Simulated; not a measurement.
Fractional charge and spin in the 6d shell of hassium: the spin-up occupation runs from 2 to 3 and the spin-down occupation from 2 to 3; the fullest corner is Hs, [Rn] 5f14 7s2 6d(up 3, down 3). Method: scalar-relativistic Kohn-Sham, PBEsol, spin-polarised, spherical densities, finite nucleus; Fermi nuclear charge, rms radius of each element as measured or else 0.836 A^(1/3) + 0.57 fm; computed with a radial shooting solver on a logarithmic mesh with Libxc functionals. Energy (eV) above the fullest corner. The planes named below are the two flat planes that join the four corners, with an edge along up + down = one added electron.

| down \ up | 2 | 2.25 | 2.5 | 2.75 | 3 |
|---|---|---|---|---|---|
| 2 | 28.791 | 23.009 | 17.865 | 13.345 | 9.432 |
| 2.25 | 23.009 | 17.903 | 13.418 | 9.539 | 6.248 |
| 2.5 | 17.865 | 13.418 | 9.575 | 6.318 | 3.629 |
| 2.75 | 13.345 | 9.539 | 6.318 | 3.662 | 1.553 |
| 3 | 9.432 | 6.248 | 3.629 | 1.553 | 0.000 |

Corners above the fullest one (they belong to Hs+ and the next ion): (up 3, down 2) 9.432 eV, (up 2, down 3) 9.432 eV, (up 2, down 2) 28.791 eV. With half an added electron in each spin the energy lies 0.142 eV from the planes, and with half an added electron in spin up alone -1.246 eV. The planes are only a guide here: the flat-plane condition holds for ground states with one frontier orbital, while this shell is degenerate and averaged over m.

Run times: 15 timed runs behind this took 0.78 to 0.85 s of wall time each (median 0.81 s), on one thread (processor not recorded).
